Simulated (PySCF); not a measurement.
# One molecule, a ladder of functionals, a line

Molecule: SMILES CB(C)CO, C$_{3}$H$_{9}$BO.

Mapped SMILES: `[CH3:1][B:2]([CH3:3])[CH2:4][OH:5]`. Hydrogens are named by the atom that carries them.

GIAO shieldings (ppm, equivalent atoms averaged) in PySCF 2.14.0 with density-fitted response routines on the PBE0-D3(BJ)/def2-SVP geometry, basis pcSseg-1, gas phase, non-relativistic:

```tsv
functional	exact exchange (%)	σ(C4)	σ(C1/C3)	σ(B2)	σ(O5)
BLYP	0	102.5	164.2	3.3	306.3
BP86	0	108.0	168.0	7.6	312.2
PBE	0	107.9	168.3	6.1	310.9
PBE0	25	116.1	172.9	12.6	322.7
mPW1PW91	25	115.5	172.0	13.0	321.5
BHandHLYP	50	118.1	173.2	16.3	328.2
HF	100	131.3	180.7	31.8	340.4
```

(1) Fit each shielding as a line in the percentage of exact exchange.

(2) What does the line predict for B3LYP (20 %), and what does the run give?

Results:

(1) σ(C4) = 107.1 + 0.25 x (rms 2.3 ppm); σ(C1/C3) = 167.5 + 0.14 x (rms 1.6 ppm); σ(B2) = 5.7 + 0.25 x (rms 1.5 ppm); σ(O5) = 311.5 + 0.31 x (rms 2.7 ppm). The functionals also differ in their semilocal parts, which the line can't hold; Hartree–Fock has no correlation at all.

(2) σ(C4): 112.1 predicted, 109.5 computed; σ(C1/C3): 170.3 predicted, 168.2 computed; σ(B2): 10.7 predicted, 8.5 computed; σ(O5): 317.7 predicted, 316.9 computed ppm.

Run times: 8 timed runs behind this (inputs of 14 atoms) took 3.8 to 14 s of wall time each (median 12 s), on one thread of Arm Neoverse V1. For example: HF/pcSseg-1 NMR shielding, 3.8 s; BHandHLYP/pcSseg-1 NMR shielding, 12 s; BLYP/pcSseg-1 NMR shielding, 14 s; PBE/pcSseg-1 NMR shielding, 14 s. The times give a sense of scale, and aren't a controlled comparison. The hosts were shared with other jobs, which can slow a run.
